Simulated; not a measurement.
Species: the protactinium ion Pa3+. Configuration: [Rn] 5f1 6d1 (not the ground configuration).

Method: Dirac Kohn-Sham, PBE, spin-unpolarised, spherical densities, finite nucleus; open shells fill j = l - 1/2 first; Fermi nuclear charge, rms radius 5.6995 fm; computed with a radial shooting solver on a logarithmic mesh with Libxc functionals.

Energy parts (eV):
| part | energy |
|---|---|
| total | -742462.09 |
| kinetic | 902845.70 |
| electron-nucleus | -1907836.02 |
| Hartree | 275264.09 |
| exchange-correlation | -12735.86 |

Orbitals (lengths in bohr, moments of r in powers of bohr; r(max) is where P^2 peaks):
orbital,occ.,eigenvalue (eV),r(max)
1s1/2,2,-112655.6,0.008290
2s1/2,2,-20975.79,0.04938
2p1/2,2,-20239.39,0.03532
2p3/2,4,-16614.48,0.04413
3s1/2,2,-5294.773,0.1393
3p1/2,2,-4955.694,0.1290
3p3/2,4,-4123.010,0.1465
3d3/2,4,-3576.573,0.1128
3d5/2,6,-3406.604,0.1174
4s1/2,2,-1358.844,0.3103
4p1/2,2,-1205.750,0.3062
4p3/2,4,-989.8983,0.3403
4d3/2,4,-743.4746,0.3284
4d5/2,6,-703.6427,0.3382
4f5/2,6,-380.1689,0.2887
4f7/2,8,-369.9001,0.2931
5s1/2,2,-319.8600,0.6476
5p1/2,2,-260.8639,0.6671
5p3/2,4,-210.5557,0.7387
5d3/2,4,-123.7316,0.8016
5d5/2,6,-116.2652,0.8252
6s1/2,2,-70.4004,1.378
6p1/2,2,-53.0378,1.500
6p3/2,4,-44.2077,1.680
5f5/2,1,-27.7122,1.080
5f7/2,0,-26.8918,1.100
6d3/2,1,-23.6708,2.157
6d5/2,0,-22.8245,2.228

The highest occupied level is 6d3/2 at -23.671 eV. The configuration is held as typed, so some empty levels lie below it. The density falls to 0.001 e/bohr^3 at r = 3.84 bohr. The electron density at the nucleus is 5.723e+06 e/bohr^3.

The run behind this took 0.17 s of wall time on one thread (processor not recorded).
